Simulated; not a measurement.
# A barrier at the coupled-cluster level

Start structure (CH$_{8}$ClNSi, closed shell), relaxed at PBE0-D4/def2-TZVP:

```tsv
atom	x (Å)	y (Å)	z (Å)
Si1	0.2005	-0.4214	-0.6886
C2	1.2314	-0.5669	0.8519
H3	-1.0963	-1.1486	-0.4140
H4	0.8045	-1.1084	-1.8600
N5	-0.0098	1.2257	-1.1205
H6	-2.1429	-0.1963	0.6969
Cl7	-2.6075	0.6769	1.5283
H8	1.3538	-1.6143	1.1385
H9	2.2200	-0.1288	0.6997
H10	0.7505	-0.0466	1.6847
H11	-0.2864	1.4623	-2.0597
H12	-0.4176	1.8664	-0.4570
```

The step: CH₇NSi ([CH3][SiH2][NH2]) + HCl → SiNH₄Cl ([NH2][SiH2][Cl]) + CH₄; bonds formed: Si1–Cl7, C2–H6; bonds broken: Si1–C2, H6–Cl7. Basis: def2-TZVPP and def2-QZVPP; cores frozen in the correlated methods. Extrapolation: Hartree–Fock as exp(−7.88 √X), correlation as X^−2.97. Energies below are by CCSD(T) at an estimated basis limit (MP2 extrapolated from triple and quadruple zeta, plus CCSD(T) − MP2 in triple zeta).

Q: What are the electronic barrier and the energy of the step, from the start structure to the end structure? (An estimate is asked for; the value comes from the calculation.)

A: Computed: Barrier 1.469 eV; step energy -1.164 eV (downhill); reverse barrier, their difference, 2.633 eV. Barrier and step energy count from the start structure, the reverse barrier from the end structure.

The saddle point: One imaginary mode of 531i cm⁻¹.
```json
{"pair": "Si1–Cl7", "start (Å)": "3.74", "saddle (Å)": "2.68", "end (Å)": "2.07"}
{"pair": "C2–H6", "start (Å)": "3.40", "saddle (Å)": "1.26", "end (Å)": "1.09"}
{"pair": "Si1–C2", "start (Å)": "1.86", "saddle (Å)": "2.12", "end (Å)": "3.97"}
{"pair": "H6–Cl7", "start (Å)": "1.29", "saddle (Å)": "1.74", "end (Å)": "3.19"}
```

Zero-point energy (harmonic, PBE0-D4): ZPE is 2.396 eV at the start and 2.414 eV at the saddle, so the barrier goes from 1.469 to 1.487 eV.

The T1 diagnostic stays at or below 0.011.

Labels in which every atom is bracketed show which atoms are joined, not bond orders.

For scale, one of the runs: CCSD(T)/def2-TZVPP, 258 basis functions, launched by `dft run in.yaml --threads 4 --pin off --events-out ev --progress --plain --max-ram 9574MiB`. Hardware: 4 CPU threads of an Intel Xeon Platinum 8488C, shared host. Wall time 77 s; peak host memory 5.7 GiB.
